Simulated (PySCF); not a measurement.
Someone meant to run CASSCF(2,3)/6-31G run with PySCF on Cl$_{2}$FGa (SMILES [F][Ga]([Cl])[Cl]), singlet, geometry from GFN2-xTB (such geometries of metal compounds can be far from the true shape).

Here is a job for PySCF.
```python
from pyscf import gto, scf, mcscf
import numpy

mol = gto.M(
    atom='''
Ga    0.171222   -0.038723   -0.018874
F     1.885905   -0.426509   -0.207890
Cl   -0.644484   -0.642610    1.793023
Cl   -0.666165    0.939021   -1.648546
''',
    basis='6-31g',
    charge=0,
    spin=0,
    verbose=3,
)

mf = scf.RHF(mol)
mf.kernel()
mc = mcscf.CASSCF(mf, 2, 3)
mc.fix_spin_(ss=0.0)
mc.kernel()
occ = numpy.linalg.eigvalsh(mc.fcisolver.make_rdm1(mc.ci, mc.ncas, mc.nelecas))[::-1]
ss = mc.fcisolver.spin_square(mc.ci, mc.ncas, mc.nelecas)[0]
print('natural occupations', occ.round(4), ' <S^2>', round(ss, 4))
```

What the program printed (banner, timings and long lists left out):

```
converged SCF energy = -2941.4165457233
Traceback (most recent call last):
  File "input.py", line 21, in <module>
  File "site-packages/pyscf/mcscf/mc1step.py", line 870, in kernel
  File "site-packages/pyscf/mcscf/casci.py", line 875, in check_sanity
  File "site-packages/pyscf/mcscf/casci.py", line 825, in ncore
AssertionError
```

### Question
Diagnose this run.

### Answer
The numbers of orbitals and electrons are swapped; PySCF takes orbitals first. The run stops with an error: `AssertionError`. Mend: CASSCF(mf, 3, 2).
```diff
 mf.kernel()
-mc = mcscf.CASSCF(mf, 2, 3)
+mc = mcscf.CASSCF(mf, 3, 2)
 mc.fix_spin_(ss=0.0)
```
The mended run converges to -2941.42558 Eh.
